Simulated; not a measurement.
The numbers below are computed, except where a source is named.
The molybdenum ion Mo13+, configuration [Ar] 3d10 4s1.

Level of theory: Dirac Kohn-Sham, BLYP, spin-unpolarised, spherical densities, finite nucleus; Fermi nuclear charge, rms radius 4.4091 fm (a radial shooting solver on a logarithmic mesh with Libxc functionals).

Energy parts (hartree):
part                       energy
total                 -3992.68366
kinetic                4141.86034
electron-nucleus      -9342.26733
Hartree                1323.40498
exchange-correlation   -115.68164

Orbitals (lengths in bohr, moments of r in powers of bohr):
orbital,occ.,eigenvalue (hartree),<r^4>
1s1/2,2,-738.6904,7.204e-06
2s1/2,2,-113.0240,0.001328
2p1/2,2,-104.8482,0.0008812
2p3/2,4,-100.9210,0.0009864
3s1/2,2,-27.29507,0.06574
3p1/2,2,-24.17519,0.06697
3p3/2,4,-23.51458,0.07323
3d3/2,4,-18.00535,0.07114
3d5/2,6,-17.87804,0.07313
4s1/2,1,-10.76689,1.512

The highest occupied level is 4s1/2 at -292.98 eV. The electron density at the nucleus is 9.086e+04 e/bohr^3. The density falls to 0.001 e/bohr^3 at r = 1.85 bohr. Summed over all electrons, <r^2> = 4.866 bohr^2, which gives a Langevin (diamagnetic) susceptibility term of -3.85 x 10^-6 cm^3/mol.

The calculation behind this needed 0.09 s of wall time on one thread (processor not recorded).
